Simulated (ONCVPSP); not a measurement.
## Pseudopotential generation for lawrencium (Lr): ONCV, LDA (Perdew-Wang 92), scalar-relativistic.

```json
{"Element": "lawrencium", "Generator": "ONCVPSP 4.0.1", "Type": "optimised norm-conserving Vanderbilt (ONCV)", "Functional": "LDA (Perdew-Wang 92)", "Relativity": "scalar-relativistic", "Frozen core": "[Xe] 4f14 5d10 5f14", "Valence charge": "11", "Reference configuration": "6s2 6p6 6d1 7s0.5 (charge +1.5)", "Partial waves": "6s+7s: rc 1.65 bohr, ncon 4, nbas 9, qcut 6.5 1/bohr, 3 projectors, debl 1 Ha; 6p: rc 2.05 bohr, ncon 4, nbas 8, qcut 7.7 1/bohr, 2 projectors, debl 0.8 Ha; 6d: rc 2.90 bohr, ncon 3, nbas 7, qcut 4.6 1/bohr, 2 projectors, debl 1.4 Ha", "Local potential": "polynomial inside 1.20 bohr (lpopt 5, dvloc0 0 Ha)", "Core correction": "Teter function, fcfact 5, rcfact 1.3"}
```

In the p channel the program set the typed energies aside and used -1.502, 0.250 Ha.

What the tests gave:

| Item | Value |
| --- | --- |
| Cutoffs needed | 18 Ha and 21 Ha (the cutoffs (Ha) at which the residual kinetic energy of the hardest occupied pseudo-wave falls to 1 and 0.1 mHa per electron) |
| Ghost test | no bound ghost flagged; GHOST(+) flagged for s at 25.4 eV, p at 96.8 eV, d at 232.8 eV |
| Largest excitation error | +28 meV (all-electron minus pseudo) for 6s2 6p6 6d1 7s2, out of 4 test configurations |
| rms error of d²Exc/dni dnj | 10.72 mHa without and 3.44 mHa with the model core |

Generation and tests took about 9 s on one core of a shared server CPU.
